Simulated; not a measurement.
Reactions of C2H6GeTe, SMILES `C=[C]([GeH3])[TeH]`.

Calculated with an electronic-structure code (gas phase, PBE0-D4/def2-TZVP geometries, no zero-point term in ΔE). CCSD(T)/CBS adds triple-zeta CCSD(T) − MP2 to the extrapolated MP2 energy (def2 sets, frozen cores). This one scheme is used for every species, atoms too. Functionals use def2-TZVPP. Open shells (•) are unrestricted, without spin–orbit coupling. Spin–orbit coupling would lower the free atoms: a little for C; clearly for Ge; strongly for Te. def2 core potentials past Kr. For Ge, Se, Te outer-core shells are correlated without core-valence functions, so the limit isn't a true one: a few kJ/mol of doubt a bond, and 10 to 20 or more in all where bonds break to atoms. Scalar relativity is left out up to krypton. Each species was taken in one conformer, which may not be the lowest.

| reaction | B2PLYP (kcal/mol) | HF/CBS(def2) (kcal/mol) |
| --- | --- | --- |
| `C=[C]([GeH3])[TeH]` + `BSC` → `CSB[TeH]` + `C=[CH][GeH3]` | -19.7 | -20.7 |
| `C=[C]([GeH3])[TeH]` + `BC` → `CB[TeH]` + `C=[CH][GeH3]` | -25.2 | -25.2 |
| `C=[C]([GeH3])[TeH]` + `[AlH2][CH2][SiH3]` → `[SiH3][CH2][AlH][TeH]` + `C=[CH][GeH3]` | -37.0 | -40.2 |
| `C=[C]([GeH3])[TeH]` + `N[SiH2][AlH2]` → `N[SiH2][AlH][TeH]` + `C=[CH][GeH3]` | -36.9 | -39.8 |
| `C=[C]([GeH3])[TeH]` + `[SiH3]C(Cl)Cl` → `[SiH3]C(Cl)(Cl)[TeH]` + `C=[CH][GeH3]` | 4.7 | 7.0 |
| `C=[C]([GeH3])[TeH]` + H₂Se → `C=[C]([GeH3])[SeH]` + H₂Te | 1.5 | 0.9 |
| `C=[C]([GeH3])[TeH]` + `N[SiH3]` → `N[SiH2][TeH]` + `C=[CH][GeH3]` | -22.1 | -24.7 |
| `C=[C]([GeH3])[TeH]` + NH₃ → `C=C(N)[TeH]` + GeH₄ | 7.3 | 6.7 |
| `C=[C]([GeH3])[TeH]` + HCl → `C=C(Cl)[TeH]` + GeH₄ | 12.0 | 12.3 |
| `C=[C]([GeH3])[TeH]` → 2 C• + Ge• + 6 H• + Te• | 755.9 | 546.1 |

(1) Give the CCSD(T)/CBS values in the same order. (Estimate.)

Largest T1 diagnostic: 0.014, for `BSC`.

## Answers

(1) The program gave: -19.3, -24.8, -37.0, -36.2, 3.4, 2.7, -21.6, 10.4, 14.1, 771.6 kcal/mol.

Wall-clock times of runs on species here (2 to 11 atoms): PBE0-D4/def2-TZVPP single point (22 runs), 0.2 to 4.3 s each; PBE0-D4/def2-TZVP relaxation (22 runs), 0.65 s to 1.8 min each; CCSD(T)/def2-TZVPP single point (22 runs), 0.25 s to 5.1 min each; PBE0-D4/def2-TZVP vibrational analysis (17 runs), 1.5 s to 4.6 min each. They ran on 2 to 4 threads of various AMD EPYC, Arm Neoverse and Intel Xeon processors (where recorded). Some hosts were shared, so the times are rough. The program was a development build.
